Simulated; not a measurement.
CH₂FNO₂Si (`O=C1N[Si]1(O)F`). Total charge 0; spin multiplicity 1.

Z-matrix (Å, degrees):
```
Si
O 1 1.617
C 1 1.840 2 130.4
F 1 1.577 2 103.7 3 165.9
N 1 1.704 2 122.4 3 -57.6
H 2 0.959 1 117.8 3 13.3
O 3 1.191 1 164.3 2 81.2
H 5 1.015 1 159.3 2 -68.4
```

List the harmonic frequencies (cm⁻¹, unscaled) at PBE0-D4/def2-TZVP. (Best estimate.)

The program gave: 120, 236, 253, 314, 348, 459, 465, 623, 685, 690, 814, 963, 996, 1106, 1177, 1897, 3530, 3917.

Is this a minimum?

Yes, all 18 modes are real.

Give the ideal-gas thermochemistry at 298.15 K and 1 bar (rigid rotor, harmonic oscillator; point group C1, symmetry number 1).

Zero-point energy 111.2 kJ/mol; H(298) − E = 130.4 kJ/mol; entropy 331.6 J/(mol·K), of which translation 167.1, rotation 113.2, vibration 51.3; G(298) − E = 31.6 kJ/mol.

Rotational constants (cm⁻¹)?

0.1931, 0.07028, 0.06197.

Wall times of runs on this molecule (8 atoms): PBE0-D4/def2-TZVP relaxation, 37 s; PBE0-D4/def2-TZVP vibrational analysis, 2 min. They ran on 4 threads of Arm Neoverse V1. The hosts were shared with other jobs. The program was a development build.
